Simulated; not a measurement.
Program: an electronic-structure code. Geometries: PBE0-D4/def2-TZVP. ΔE: electronic, gas phase. CBS: MP2 limit from def2 TZ/QZ plus the TZ coupled-cluster correction, frozen cores. This one scheme is used for every species. Functionals use def2-TZVPP. Each species was taken in one conformer, which may not be the lowest.

Consider the substitution at a C–O bond: `C[O][Al]([F])[O][SiH3]` + `OB(F)F` → `COB(F)F` + `[OH][Al]([F])[O][SiH3]`.

```csv
level,ΔE (kcal/mol),difference from CCSD(T)/CBS
PBE0-D4,-1.3,0.6
r2SCAN,-1.7,0.2
PBE0,-1.5,0.4
HF/def2-TZVPP,-1.1,0.8
MP2/def2-TZVPP,-1.7,0.2
SCS-MP2/def2-TZVPP,-1.6,0.3
CCSD(T)/def2-TZVPP,-1.7,0.2
MP2/def2-QZVPP,-1.9,0.0
HF/CBS(def2),-1.1,0.8
CCSD/CBS(def2),-1.8,0.1
CCSD(T)/CBS,-1.9,0
```

Largest T1 diagnostic among the species: 0.012.

CCSD(T)/CBS has its own doubt, a few kJ/mol and more with outer-core shells, so smaller differences from it don't rank the levels.

Wall times of runs on species here: PBE0-D4/def2-TZVP vibrational analysis (3 runs), 20 s to 1.9 min each. They ran on 2 to 4 threads of Arm Neoverse V2 or Intel Xeon Platinum 8259CL (where recorded). Some shared hosts; development build.
